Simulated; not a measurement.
Ca I, configuration [Ar] 4s1.5 5s0.5 (fractional occupations, a model configuration).

Calculated with a radial shooting solver on a logarithmic mesh with Libxc functionals: non-relativistic Kohn-Sham, PBE, spin-polarised, spherical densities, point nucleus; open shells are filled with parallel spins first.

Energy parts (hartree):
part                       energy
total                  -677.28222
kinetic                 676.61191
electron-nucleus      -1602.16115
Hartree                 284.00952
exchange-correlation    -35.74250

Orbitals (lengths in bohr, moments of r in powers of bohr; <r^-3> diverges for s and p1/2):
| orbital | occ. | eigenvalue (hartree) | <r^-3> |
|---|---|---|---|
| 1s up | 1 | -144.4202 | - |
| 1s down | 1 | -144.4196 | - |
| 2s up | 1 | -15.16204 | - |
| 2s down | 1 | -15.16150 | - |
| 2p up | 3 | -12.36133 | 183.1 |
| 2p down | 3 | -12.36081 | 183.1 |
| 3s up | 1 | -1.78535 | - |
| 3s down | 1 | -1.78350 | - |
| 3p up | 3 | -1.10068 | 19.19 |
| 3p down | 3 | -1.09845 | 19.22 |
| 4s up | 1 | -0.18880 | - |
| 4s down | 0.5 | -0.17382 | - |
| 4p up | 0 | -0.09223 | 1.138 |
| 4p down | 0 | -0.07830 | 1.085 |
| 5s up | 0.5 | -0.03591 | - |

The highest occupied level is 5s up at -0.977 eV. The configuration is held as typed, so some empty levels lie below it. Virial ratio -V/T = 2.00099. The spin density at the nucleus is 1.172 e/bohr^3 (1s 0.012, 2s 0.002, 3s -0.010, 4s 1.061, 5s 0.107), a Fermi contact field of 61.4 T. Summed over all electrons, <r^2> = 110.3 bohr^2, which gives a Langevin (diamagnetic) susceptibility term of -87.3 x 10^-6 cm^3/mol. The electron density at the nucleus is 5327 e/bohr^3. The density falls to 0.001 e/bohr^3 at r = 4.73 bohr. Spin moment in Bohr magnetons: 1.

Time and hardware: the run behind this needed 0.25 s of wall time on one thread (processor not recorded).
